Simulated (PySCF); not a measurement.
Here is a job for PySCF.
```python
from pyscf import gto, scf

mol = gto.Mole()
mol.atom = '''
    Cl   -1.081069   -1.259579    0.051182
    C     0.000502    0.000652    0.025198
    Cl    1.631838   -0.306943   -0.027559
    Cl   -0.550947    1.566291   -0.032517
'''
mol.basis = 'aug-cc-pvdz'
mol.charge = 1
mol.spin = 0
mol.verbose = 4
mol.build()

mf = scf.RHF(mol)
mf = mf.density_fit(auxbasis='def2-universal-jkfit')
mf.kernel()
```

Problem. What does this run give for the Mulliken (on the basis functions themselves) charges in atom order, HOMO-LUMO gap, nuclear repulsion energy?

Solution. 
The Mulliken (on the basis functions themselves) charges in atom order is Cl1 0.41, C2 -0.24, Cl3 0.41, Cl4 0.41 and the HOMO-LUMO gap comes out as 12.70 eV. The nuclear repulsion energy is 256.9978 Eh.
